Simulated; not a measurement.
Reactions of FH3SiTe (`F[SiH2][TeH]`).

Calculated with an electronic-structure code (gas phase, PBE0-D4/def2-TZVP geometries, no zero-point term in ΔE). CCSD(T)/CBS is the MP2 limit (def2-TZVPP, def2-QZVPP) plus CCSD(T) − MP2 in def2-TZVPP, frozen cores. This one scheme is used for every species. DFT in def2-TZVPP. def2 core potentials past Kr. For In, Te outer-core shells are correlated without core-valence functions, which leaves a few kJ/mol of doubt a bond. Scalar relativity is left out up to krypton. One conformer a species, not always the lowest.

```csv
reaction,ωB97X-V (kcal/mol)
`F[SiH2][TeH]` + `COC=S` → `COC(=S)[TeH]` + `F[SiH3]`,22.3
`F[SiH2][TeH]` + `O=CO` → `O=C(O)[TeH]` + `F[SiH3]`,19.9
`F[SiH2][TeH]` + `COC1(F)CO1` → `CO[SiH2]F` + `FC1([TeH])CO1`,-5.2
`F[SiH2][TeH]` + `C=CCC(F)S` → `FC(S)[TeH]` + `C=CC[SiH2]F`,19.0
`F[SiH2][TeH]` + PH₃ → `F[SiH2]P` + H₂Te,9.5
`F[SiH2][TeH]` + `C[CH](F)[InH2]` → `F[SiH2][InH2]` + `CC(F)[TeH]`,10.3
`F[SiH2][TeH]` + `C[CH2][Al]([NH2])[F]` → `[NH2][Al]([F])[TeH]` + `CC[SiH2]F`,-14.6
`F[SiH2][TeH]` + `CC(F)CCl` → `CC(F)[SiH2]F` + `ClC[TeH]`,26.4
`F[SiH2][TeH]` + CH₃SH → `SC[TeH]` + `F[SiH3]`,24.3
`F[SiH2][TeH]` + `[CH3][ZnH]` → `[CH3][Zn][TeH]` + `F[SiH3]`,-15.4
```

Question: Give the CCSD(T)/CBS values in the same order. (Estimate.)

Answer: the program gave: 20.2, 20.0, -7.6, 18.2, 10.5, 10.7, -14.9, 25.9, 23.2, -17.4 kcal/mol.

Largest T1 diagnostic: 0.017, for `COC=S`.

Wall times of runs on species here: PBE0-D4/def2-TZVP vibrational analysis (23 runs), 1.5 s to 3.6 min each. They ran on 2 to 4 threads of various AMD EPYC, Arm Neoverse and Intel Xeon processors (where recorded), plus one NVIDIA H100 GPU for 2 of the runs. Some shared hosts and GPUs; development build.
